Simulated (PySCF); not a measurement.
C4H2ClFSi, SMILES C(#C)[Si](F)(C#C)Cl.

Geometry optimised at ωB97X-D3(BJ)/def2-SVP. The structure was generated by enumeration, and PubChem lists no compound with its InChIKey, so it may never have been made.

Vertical ionisation energy (IE) and electron affinity (EA) in eV. Rows of orbital energies are one-electron estimates. Where ΔSCF, EOM or ADC give a negative EA the extra electron is unbound and the value depends on the basis.

```tsv
level	IE	EA
−ε(HOMO), −ε(LUMO), PBE0/def2-TZVP (PySCF)	8.66	1.34
−ε(HOMO), −ε(LUMO), PBE/def2-TZVP (PySCF)	7.43	2.23
```
